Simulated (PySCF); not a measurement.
Match the calculated data to a structure.

All candidates are C4H10N2OSi2.

| technique | computed result |
| --- | --- |
| Triplet | lowest triplet excitation (Tamm–Dancoff): 4.19 eV [TDA CAM-B3LYP/def2-SVPD] |
| UV, first state | lowest singlet excitation: 5.78 eV (215 nm, f = 0.001) [TDDFT CAM-B3LYP/def2-SVPD] |
| Valence photoelectron | vertical ionisation energy: 8.34 eV [ΔSCF CAM-B3LYP/def2-SVPD] |
| 13C NMR | chemical shifts (computed TMS as zero) by class: 174.4 (1 C), 164.7 (1 C), 85.1 (1 C), 13.9 (1 C) ppm [GIAO PBE0/pcSseg-1] |
| Rotational structure | rotational constants A, B, C: 2.141, 0.755, 0.568 GHz [PBE0-D3(BJ)/def2-SVP] |
| UV, strongest line | among the 10 lowest singlet transitions: S2 at 5.82 eV (213 nm, f = 0.312) [TDDFT CAM-B3LYP/def2-SVPD] |

Gas-phase values; electronic properties from PySCF, density fitting. Levels stand in brackets. Isolated species at its PBE0-D3(BJ)/def2-SVP geometry, gas phase. NMR classes are plain means over equivalent atoms (diastereotopic ones count apart unless rotation or inversion swaps them), as if these changed places fast.

Question: Which candidate is it?
A. `N#CCO[Si@H]1CC[SiH2]N1`
B. `CO[Si@@H]1C[C@@H](C#N)[SiH2]N1`
C. `Cc1cc(N([SiH3])[SiH3])on1`
D. `C#C[Si]1(OCC)N[SiH2]N1`

Answer: C. It is `Cc1cc(N([SiH3])[SiH3])on1`. Numbering: `[CH3:1][c:2]1[cH:3][c:4]([N:5]([SiH3:6])[SiH3:7])[o:8][n:9]1`. Its formula, C4H10N2OSi2, gives 3 degrees of unsaturation: 1 ring and 2 π bonds in the structure found (Kekulé form). 4 carbons fall into 4 classes; from least to most shielded: aromatic carbon bearing nitrogen [C4] (174.4 ppm), substituted aromatic carbon [C2] (164.7 ppm), aromatic CH carbon [C3] (85.1 ppm), benzylic-type carbon [C1] (13.9 ppm). The first electron is taken from the HOMO, whose largest Löwdin shares are 0.23 on the nitrogen bridging silicon atoms, 0.22 on the pyridine-type nitrogen, 0.21 on the aromatic CH carbon and 0.13 on the aromatic carbon bearing nitrogen. By its constants the optimised geometry is an asymmetric top.

The others, at the same levels:
- `C#C[Si]1(OCC)N[SiH2]N1` fails: its computed 13C shifts are 100.2 (1 C), 86.3 (1 C), 62.1 (1 C), 21.7 (1 C) ppm, vertical ionisation energy is 9.23 eV (against 8.34 eV) and lowest triplet excitation (Tamm–Dancoff) is 4.89 eV (against 4.19 eV).
- `N#CCO[Si@H]1CC[SiH2]N1` fails: its computed 13C shifts are 122.4 (1 C), 52.0 (1 C), 7.2 (1 C), 4.8 (1 C) ppm, lowest singlet excitation is 6.60 eV (188 nm, f = 0.015) (against 5.78 eV) and vertical ionisation energy is 9.73 eV (against 8.34 eV).
- `CO[Si@@H]1C[C@@H](C#N)[SiH2]N1` fails: its computed 13C shifts are 125.7 (1 C), 51.3 (1 C), 14.9 (1 C), 7.6 (1 C) ppm, lowest singlet excitation is 6.68 eV (186 nm, f = 0.015) (against 5.78 eV) and vertical ionisation energy is 9.98 eV (against 8.34 eV).

Each candidate is one conformer, not necessarily the lowest. Dipoles, sizes and rotational constants follow the conformer. The torsions of the flexible species, by atom-mapped SMILES:
- `[CH3:1][c:2]1[cH:3][c:4]([N:5]([SiH3:6])[SiH3:7])[o:8][n:9]1`: C3–C4–N5–Si6 180°
- `[CH:1]#[C:2][Si:3]1([O:4][CH2:5][CH3:6])[NH:7][SiH2:8][NH:9]1`: C2–Si3–O4–C5 20°, Si3–O4–C5–C6 78°

The conformers of `N#CCO[Si@H]1CC[SiH2]N1` and `CO[Si@@H]1C[C@@H](C#N)[SiH2]N1` aren't listed.

Wall-clock times with 19 atoms in the input: PBE0/pcSseg-1 NMR shielding (4 runs), 36 to 99 s each; PBE0-D3(BJ)/def2-SVP geometry optimisation, 3.7 min; TDDFT CAM-B3LYP/def2-SVPD (4 runs), 6 to 8.5 min each. They ran on one thread of various Arm Neoverse processors. The times give a sense of scale, and aren't a controlled comparison. The hosts were shared, so the times are rough.
